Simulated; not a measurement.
Hs LXXVI, 33 electrons, occupied as [Ar] 3d10 4s2 4p3. Calculated with a radial shooting solver on a logarithmic mesh with Libxc functionals: scalar-relativistic Kohn-Sham, PBE, spin-polarised, spherical densities, finite nucleus; open shells are filled with parallel spins first (spin-orbit coupling, left out, can overturn this in heavy ions); Fermi nuclear charge, rms radius 5.97 fm (estimated from 0.836 A^(1/3) + 0.57 fm).

Unscreened Slater integrals over Kohn-Sham orbitals (hartree). They are taken over the spin-up orbitals. Empty in this configuration: 4d.

\begin{tabular}{lr}
integral & value \\ \hline
F0(4p,4p) & 3.7190 \\
F2(4p,4p) & 1.9118 \\
F0(4p,4s) & 3.8433 \\
G1(4p,4s) & 2.5052 \\
F0(4p,3d) & 4.6823 \\
F2(4p,3d) & 1.4095 \\
G1(4p,3d) & 0.45462 \\
G3(4p,3d) & 0.46648 \\
F0(4p,3p) & 4.6136 \\
F2(4p,3p) & 1.4897 \\
G0(4p,3p) & 0.41590 \\
G2(4p,3p) & 0.49439 \\
F0(4p,4d) & 3.7326 \\
F2(4p,4d) & 1.8874 \\
G1(4p,4d) & 2.3275 \\
G3(4p,4d) & 1.4984 \\
F0(4s,4s) & 3.9902 \\
F0(4s,3d) & 4.9332 \\
G2(4s,3d) & 0.52539 \\
F0(4s,3p) & 4.8548 \\
G1(4s,3p) & 0.53408 \\
F0(4s,4d) & 3.8634 \\
G2(4s,4d) & 1.9038 \\
F0(3d,3d) & 8.2134 \\
F2(3d,3d) & 4.2188 \\
F4(3d,3d) & 2.7228 \\
F0(3d,3p) & 7.7341 \\
F2(3d,3p) & 3.7170 \\
G1(3d,3p) & 4.0591 \\
G3(3d,3p) & 2.6909 \\
F0(3d,4d) & 4.7738 \\
F2(3d,4d) & 1.5000 \\
F4(3d,4d) & 0.77111 \\
G0(3d,4d) & 0.46921 \\
G2(3d,4d) & 0.61638 \\
G4(3d,4d) & 0.49102 \\
F0(3p,3p) & 7.4736 \\
F2(3p,3p) & 3.7023 \\
F0(3p,4d) & 4.6582 \\
F2(3p,4d) & 1.4852 \\
G1(3p,4d) & 0.36463 \\
G3(3p,4d) & 0.38946 \\
F0(4d,4d) & 3.7611 \\
F2(4d,4d) & 1.8989 \\
F4(4d,4d) & 1.2974 \\
\end{tabular}

Derived for the open shells (J is the average intra-shell exchange parameter used in DFT+U). 4p: J = F2/5 = 0.3824 hartree.

Run time: the calculation behind this took 0.18 s of wall time on one thread (processor not recorded).
